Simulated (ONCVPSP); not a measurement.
**Pseudopotential generation for Ta: ONCV, PBE, scalar-relativistic.**

Ta, optimised norm-conserving Vanderbilt (ONCV), made with ONCVPSP 4.0.1 (PBE, scalar-relativistic). Core [Xe] 4f14, reference 5d3 6s1 (charge +1). Waves: 6s: rc 2.20 bohr, ncon 5, nbas 9, qcut 2.6 1/bohr, 1 projector; p scattering state at 0.21 Ha: rc 2.35 bohr, ncon 3, nbas 6, qcut 4.2 1/bohr, 3 projectors, debl 2.4 Ha; 5d: rc 2.90 bohr, ncon 4, nbas 9, qcut 4.3 1/bohr, 1 projector. Local part: polynomial inside 1.65 bohr (lpopt 5, dvloc0 0 Ha). Core correction: polynomial model core, fcfact 0.3.

Task: Does this generation succeed?

Result: No. ONCVPSP 4.0.1 stopped with "optimize: ERROR ps0norm > uunorm, code will stop": the continuity conditions at rc already need more norm inside rc than the all-electron wave has, so norm conservation cannot be met. It happened in the s channel.

The ONCVPSP run behind this lasted 0.26 s of wall time on one thread (processor not recorded).
